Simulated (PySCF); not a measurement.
Work out the structure from these simulated measurements.

Elements present: C, H and P. Monoisotopic mass: 116.0755 u.

| Quantity | Value |
| --- | --- |
| Rotational structure | rotational constants A, B, C: 2.813, 1.378, 1.146 GHz [GFN2-xTB] |
| Dipole | 1.33 D [CAM-B3LYP/def2-SVPD] |
| Triplet | lowest triplet excitation (Tamm–Dancoff): 2.70 eV [TDA CAM-B3LYP/def2-SVPD] |
| UV, first state | lowest singlet excitation: 4.49 eV (276 nm, f = 0.006) [TDDFT CAM-B3LYP/def2-SVPD] |
| Polarisability | 100.2 au [CAM-B3LYP/def2-SVPD] |
| 13C NMR | chemical shifts (computed TMS as zero) by class: 199.3 (1 C), 42.8 (1 C), 36.5 (1 C), 25.9 (1 C), 23.9 (1 C), 16.3 (1 C) ppm [GIAO PBE0/pcSseg-1] |

Electronic properties: PySCF, gas phase, density fitting. Levels stand in brackets. Isolated species at its GFN2-xTB geometry (one conformer only). NMR values are class means; diastereotopic atoms form classes of their own.

Q: Which formula fits the mass and the elements?

A: C6H13P (calculated 116.0755). No other formula that holds each of these elements comes within 0.0003 u with a fitting electron parity and a possible valence count.

Q: Propose a structure and show how it fits.

A: Numbering: `[CH3:1]/[CH:2]=[P:3]/[C@H:4]([CH3:5])[CH2:6][CH3:7]`. 6 carbons fall into 6 classes; from least to most shielded: carbon bonded to C, P and H [C2] (199.3 ppm), sp3 carbon bound to phosphorus [C4] (42.8 ppm), chain CH2 carbon [C6] (36.5 ppm), methyl carbon [C1] (25.9 ppm), methyl carbon [C5] (23.9 ppm), methyl carbon [C7] (16.3 ppm). The optimised geometry has point group C1 and is an asymmetric top. Structure: `C/C=P/[C@H](C)CC`. Computed isomers that give other values at the same levels: `C=CPC(C)(C)C` (13C chemical shifts (computed TMS as zero) by class: 144.4 (1 C), 132.0 (1 C), 32.7 (1 C), 32.1 (3 C) ppm); `CCCP1CCC1` (13C chemical shifts (computed TMS as zero) by class: 38.2 (1 C), 26.4 (1 C), 24.1 (1 C), 21.0 (2 C), 19.5 (1 C) ppm); `CC=P1(CC)CC1` (13C chemical shifts (computed TMS as zero) by class: 32.1 (1 C), 29.5 (1 C), 17.2 (1 C), 16.7 (2 C), 11.6 (1 C) ppm). The assignments are read from this structure; whether some other isomer fits the data as well wasn't checked. The mirror image fits equally.

Shape of the structure used: `[CH3:1]/[CH:2]=[P:3]/[C@H:4]([CH3:5])[CH2:6][CH3:7]`: C2–P3–C4–C5 64°, P3–C4–C6–C7 -61°.

Wall-clock times with 20 atoms in the input: PBE0/pcSseg-1 NMR shielding (4 runs), 26 to 80 s each; TDDFT CAM-B3LYP/def2-SVPD, 53 s. They ran on one thread of Arm Neoverse V1 or Arm Neoverse V2 (where recorded). This isn't a like-for-like benchmark. Some hosts were shared with other jobs.
